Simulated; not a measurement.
Born–Oppenheimer molecular dynamics of Cl2FH6NSi (11 atoms, charge 0, multiplicity 1). It starts from a rough guess of a transition structure, not a stationary point.

All numbers below come from UHF/STO-3G.

```
ensemble                      : NVE (velocity Verlet)
time step                     : 0.5 fs
steps asked                   : 150
starting velocities drawn for : 600 K
seed                          : 417233
```

Frames 1 fs apart, positions in Å, forces in eV/Å.

Velocities at 40 fs (Å/ps):

```
Si -3.62 12.68 -10.41
Cl 0.88 -6.87 -4.52
H -2.12 37.90 43.77
H 19.79 -22.28 -5.21
Cl -0.42 -2.76 1.37
H -22.92 56.32 -22.69
F 1.35 -6.91 11.74
H -19.20 5.83 -1.58
N 9.81 -0.05 19.58
H -66.34 16.04 -22.00
H 13.71 22.59 -84.95
```

```xyz
11
Properties=species:S:1:pos:R:3:forces:R:3 time_fs=40 energy_less_start_eV=-1.554 T=1920
Si -0.555 1.121 -1.283 -0.02 -0.47 -3.12
Cl -0.073 -0.924 -1.406 0.15 -1.15 -1.28
H -0.509 1.562 -2.695 -0.51 -0.59 1.18
H -1.989 1.030 -1.060 0.63 0.95 0.31
Cl 1.368 2.087 -1.026 -0.10 0.49 0.57
H -0.103 0.044 0.969 0.68 -1.59 0.18
F -0.376 0.830 0.429 -0.78 1.81 1.98
H 0.102 -1.846 0.922 -2.09 -5.60 -3.83
N 0.439 -1.176 1.474 1.41 6.67 7.30
H 1.425 -1.023 1.364 1.35 -0.37 -1.07
H 0.371 -1.365 2.521 -0.73 -0.16 -2.21
11
Properties=species:S:1:pos:R:3:forces:R:3 time_fs=41 energy_less_start_eV=-1.382 T=1766
Si -0.558 1.133 -1.294 0.73 -1.27 -1.92
Cl -0.072 -0.931 -1.411 0.06 -0.59 -1.29
H -0.514 1.597 -2.647 -0.54 -0.32 -0.05
H -1.967 1.012 -1.064 0.06 0.99 0.45
Cl 1.367 2.085 -1.024 -0.16 0.45 0.64
H -0.121 0.090 0.949 1.54 -4.14 2.01
F -0.375 0.823 0.441 -1.73 4.53 -0.08
H 0.074 -1.864 0.904 -0.53 -2.15 -1.14
N 0.449 -1.174 1.495 -3.49 3.58 -1.65
H 1.371 -1.008 1.337 5.10 0.30 -1.55
H 0.381 -1.344 2.432 -1.04 -1.40 4.59
11
Properties=species:S:1:pos:R:3:forces:R:3 time_fs=42 energy_less_start_eV=-0.785 T=1283
Si -0.562 1.146 -1.305 1.45 -2.12 -0.19
Cl -0.071 -0.938 -1.416 -0.02 -0.11 -1.30
H -0.523 1.630 -2.599 -0.54 0.10 -1.52
H -1.944 1.004 -1.063 -0.57 0.97 0.53
Cl 1.367 2.082 -1.023 -0.16 0.42 0.66
H -0.126 0.097 0.948 1.82 -5.02 2.69
F -0.375 0.819 0.453 -2.08 5.54 -1.11
H 0.041 -1.902 0.876 1.15 1.11 1.59
N 0.456 -1.169 1.516 -4.92 1.37 -10.79
H 1.362 -0.991 1.294 5.07 0.32 -1.36
H 0.381 -1.337 2.388 -1.19 -2.57 10.82
11
Properties=species:S:1:pos:R:3:forces:R:3 time_fs=43 energy_less_start_eV=-1.267 T=1672
Si -0.565 1.157 -1.317 1.97 -2.90 1.60
Cl -0.070 -0.945 -1.421 -0.09 0.26 -1.32
H -0.538 1.663 -2.566 -0.51 0.51 -2.70
H -1.927 1.005 -1.058 -1.08 0.91 0.53
Cl 1.366 2.080 -1.021 -0.10 0.41 0.62
H -0.113 0.058 0.971 1.04 -2.85 1.29
F -0.376 0.818 0.464 -1.37 3.47 -0.18
H 0.019 -1.931 0.862 1.94 2.47 2.77
N 0.461 -1.164 1.529 -3.04 -0.02 -9.14
H 1.400 -0.971 1.240 1.58 -0.51 0.02
H 0.370 -1.353 2.439 -0.33 -1.75 6.50
11
Properties=species:S:1:pos:R:3:forces:R:3 time_fs=44 energy_less_start_eV=-1.538 T=1903
Si -0.567 1.167 -1.328 2.12 -3.33 2.79
Cl -0.070 -0.953 -1.427 -0.15 0.55 -1.30
H -0.558 1.701 -2.559 -0.47 0.61 -2.96
H -1.920 1.015 -1.047 -1.28 0.84 0.42
Cl 1.366 2.077 -1.019 -0.01 0.42 0.52
H -0.091 -0.008 1.007 0.08 -0.15 -0.26
F -0.377 0.818 0.476 -0.50 0.94 0.80
H 0.015 -1.937 0.874 1.97 2.46 2.74
N 0.463 -1.158 1.536 -0.99 -1.02 -3.19
H 1.453 -0.955 1.186 -1.53 -1.27 1.46
H 0.356 -1.385 2.552 0.76 -0.04 -1.03
11
Properties=species:S:1:pos:R:3:forces:R:3 time_fs=45 energy_less_start_eV=-1.107 T=1545
Si -0.568 1.177 -1.338 1.83 -3.28 3.06
Cl -0.069 -0.960 -1.433 -0.21 0.79 -1.24
H -0.582 1.745 -2.579 -0.39 0.27 -2.17
H -1.925 1.032 -1.032 -1.08 0.78 0.22
Cl 1.365 2.075 -1.017 0.10 0.43 0.40
H -0.067 -0.076 1.040 -0.56 1.60 -0.98
F -0.379 0.819 0.488 -0.01 -0.46 0.89
H 0.029 -1.920 0.911 1.36 1.43 1.79
N 0.465 -1.153 1.541 0.88 -1.07 0.72
H 1.492 -0.952 1.145 -3.13 -1.55 2.30
H 0.349 -1.419 2.656 1.23 1.07 -4.99
11
Properties=species:S:1:pos:R:3:forces:R:3 time_fs=46 energy_less_start_eV=-0.683 T=1185
Si -0.569 1.185 -1.347 1.20 -2.89 2.64
Cl -0.068 -0.966 -1.440 -0.27 1.01 -1.17
H -0.610 1.791 -2.619 -0.25 -0.35 -0.82
H -1.940 1.058 -1.015 -0.57 0.73 -0.01
Cl 1.365 2.073 -1.015 0.16 0.43 0.28
H -0.049 -0.130 1.065 -0.98 2.68 -1.24
F -0.381 0.820 0.500 0.19 -1.04 0.54
H 0.056 -1.890 0.965 0.11 -0.62 0.04
N 0.467 -1.149 1.547 2.57 -0.15 3.48
H 1.503 -0.963 1.127 -3.46 -1.44 2.58
H 0.354 -1.442 2.715 1.29 1.64 -6.32
11
Properties=species:S:1:pos:R:3:forces:R:3 time_fs=47 energy_less_start_eV=-0.616 T=1129
Si -0.570 1.192 -1.355 0.45 -2.43 1.96
Cl -0.067 -0.973 -1.446 -0.35 1.25 -1.09
H -0.640 1.834 -2.667 -0.04 -0.98 0.48
H -1.960 1.090 -0.999 0.07 0.67 -0.21
Cl 1.364 2.071 -1.012 0.14 0.43 0.18
H -0.040 -0.157 1.077 -1.24 3.37 -1.38
F -0.382 0.820 0.513 0.28 -1.33 0.23
H 0.083 -1.867 1.020 -1.33 -2.97 -1.84
N 0.471 -1.145 1.554 3.39 1.17 5.48
H 1.481 -0.988 1.132 -2.58 -1.05 2.33
H 0.370 -1.449 2.714 1.21 1.87 -6.15
11
Properties=species:S:1:pos:R:3:forces:R:3 time_fs=48 energy_less_start_eV=-1.035 T=1483
Si -0.570 1.198 -1.363 -0.20 -2.03 1.22
Cl -0.067 -0.979 -1.453 -0.44 1.51 -1.02
H -0.671 1.867 -2.711 0.18 -1.44 1.42
H -1.980 1.128 -0.984 0.68 0.59 -0.30
Cl 1.364 2.069 -1.010 0.04 0.40 0.11
H -0.043 -0.153 1.077 -1.29 3.60 -1.47
F -0.384 0.820 0.525 0.32 -1.52 0.16
H 0.099 -1.870 1.057 -1.83 -3.47 -2.31
N 0.477 -1.140 1.566 1.76 1.17 5.05
H 1.435 -1.023 1.159 -0.24 -0.45 1.43
H 0.399 -1.439 2.655 1.00 1.65 -4.29
11
Properties=species:S:1:pos:R:3:forces:R:3 time_fs=49 energy_less_start_eV=-1.431 T=1807
Si -0.570 1.204 -1.370 -0.60 -1.76 0.43
Cl -0.066 -0.985 -1.461 -0.55 1.80 -0.95
H -0.700 1.887 -2.742 0.38 -1.71 1.92
H -1.993 1.173 -0.972 1.15 0.48 -0.28
Cl 1.363 2.067 -1.008 -0.13 0.35 0.08
H -0.058 -0.115 1.062 -1.05 3.24 -1.39
F -0.385 0.819 0.538 0.24 -1.43 0.22
H 0.098 -1.905 1.074 -1.01 -1.35 -1.04
N 0.484 -1.135 1.581 -2.30 -0.23 0.33
H 1.387 -1.062 1.200 3.26 0.15 -0.12
H 0.437 -1.414 2.557 0.62 0.46 0.80
11
Properties=species:S:1:pos:R:3:forces:R:3 time_fs=50 energy_less_start_eV=-1.029 T=1477
Si -0.571 1.209 -1.377 -0.72 -1.61 -0.29
Cl -0.066 -0.990 -1.468 -0.66 2.10 -0.88
H -0.725 1.890 -2.754 0.54 -1.77 2.02
H -1.995 1.221 -0.963 1.39 0.36 -0.16
Cl 1.363 2.066 -1.005 -0.34 0.28 0.08
H -0.083 -0.046 1.034 -0.41 1.68 -0.73
F -0.387 0.817 0.551 -0.22 -0.19 -0.17
H 0.087 -1.953 1.081 0.08 1.20 0.49
N 0.490 -1.129 1.595 -5.34 -0.53 -8.24
H 1.371 -1.100 1.240 5.43 0.41 -1.34
H 0.480 -1.385 2.469 0.27 -1.91 9.23
11
Properties=species:S:1:pos:R:3:forces:R:3 time_fs=51 energy_less_start_eV=-0.919 T=1384
Si -0.572 1.213 -1.384 -0.55 -1.64 -0.64
Cl -0.066 -0.995 -1.476 -0.77 2.37 -0.80
H -0.746 1.877 -2.748 0.65 -1.64 1.70
H -1.985 1.274 -0.955 1.36 0.23 0.02
Cl 1.362 2.064 -1.003 -0.54 0.22 0.07
H -0.111 0.037 1.001 1.10 -2.44 1.42
F -0.388 0.815 0.564 -1.62 3.69 -2.06
H 0.077 -1.990 1.091 0.74 2.54 1.35
N 0.492 -1.124 1.605 -4.42 -1.18 -10.77
H 1.403 -1.134 1.268 3.74 0.36 -1.12
H 0.527 -1.374 2.465 0.31 -2.52 10.83
```

Of the whole run (75 fs, mean temperature of the second half 1557 K): The conserved energy stayed within 4.3 meV per atom of its start (net change -1.7 meV per atom), so there is no drift, though single steps change it by up to 35 meV in the whole system, a sign of fast motions only just resolved. The kinetic energy rose, since the run started high on the potential surface and went downhill. It ends in pieces (Cl2H2Si + F + H + H3N), so much of that is their flight and rotation, not heat. A run of 0.075 ps of so small a system gives no equilibrium averages. The orbitals were unrestricted but ended closed-shell. Limits of this set-up: minimal basis.

The run took 2.7 min on 1 thread of Arm Neoverse V1, on a shared host, peak memory 0.12 GiB.
